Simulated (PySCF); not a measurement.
Computed with PBE-D3(BJ)/def2-TZVP // B3LYP-D3(BJ)/def2-SVP (PySCF). All species are isolated molecules in the gas phase. One relaxed conformer stands for a flexible species; it need not be the lowest. Excitations are Tamm–Dancoff values on a coarser integration grid. The basis has no diffuse functions, so Rydberg states are missing or too high.

Reference species (SMILES): `Br[Si](Br)(Br)Br` (neutral, multiplicity 1).

```
Item                   Value
-------------------  -------
HOMO–LUMO gap        4.64 eV
S1 excitation (TDA)  4.77 eV
```

Changed species: `CC[Si](Br)(CC)CC` (3 of 4 Br replaced by C2H5; the reference has 0 of 4 Br replaced by C2H5).

What does the change do to the HOMO–LUMO gap and S1 excitation (TDA)?

the HOMO–LUMO gap rises by 1.64 eV, to 6.28 eV; the S1 excitation (TDA) rises by 1.59 eV, to 6.36 eV.
